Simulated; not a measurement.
The structure below was handed to an optimiser as a first guess. AlH4, start shape: square planar.

```xyz
5

Al     0.0000     0.0000     0.0000
H      1.6040     0.0000     0.0000
H      0.0000     1.6040     0.0000
H     -1.6040     0.0000     0.0000
H      0.0000    -1.6040     0.0000
```
Charge 0, spin multiplicity 2.

Question: Where does a relaxation with frozen-core MP2/def2-TZVP, unrestricted as run take it?

Answer: After 3 energy evaluations the energy has fallen by 0.62 kcal/mol and the intended bonds are there, in a shape that is square planar. The end point (D4h): saddle of order 3, 506i, 376i, 376i cm⁻¹. The lowest imaginary mode moves mainly H2, H3, H4, H5. The symmetry of the start probably held the run here.
Followed downhill from there, the structure relaxes by a further 5.03 kcal/mol and now the bonds are those of the previous point, in a shape that is four-coordinate with largest angles of 142° and 142° (now against before: sorted bond angles differing by up to 38°). The end point (D2d) has no imaginary mode, but a degenerate pair comes out at an unphysical 7988 cm⁻¹, so the curvature at this level is unreliable here and the point is not established as a minimum.

Final distances Al1–H2 1.628 Å, Al1–H3 1.628 Å, Al1–H4 1.628 Å, Al1–H5 1.628 Å; angles at Al1 96, 96, 96, 96, 142, 142°.

Another start of this set ends 16.7 kcal/mol lower at this level (AlH3 + H, closest contact Al···H 2.43 Å; C3v). At the end point <S²> of the reference = 0.81. Bonds are judged by distance (1.2 times the sum of covalent radii, 1.32 for bridging hydrogen, 1.5 where pieces are held stiffly; atoms across a flat four-ring of two O, N, S or halogen bridges, and doubly bridged s-block atoms, are not joined).
